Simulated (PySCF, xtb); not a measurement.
CI3, SMILES I[C-](I)I, charge -1.

GFN2-xTB (xtb 6.7.1) at its own geometry gives an orbital gap of 2.97 eV.

Geometry: B3LYP-D3(BJ)/def2-SVPD. The def2 effective core potentials stand for the cores of I; spin–orbit coupling is left out.

Task: What does PBE/def2-SVPD (PySCF) give? (An estimate is asked for; the answer gives what the named calculation found.)

Result: gap 1.77 eV (levels -1.07 and 0.70 eV).
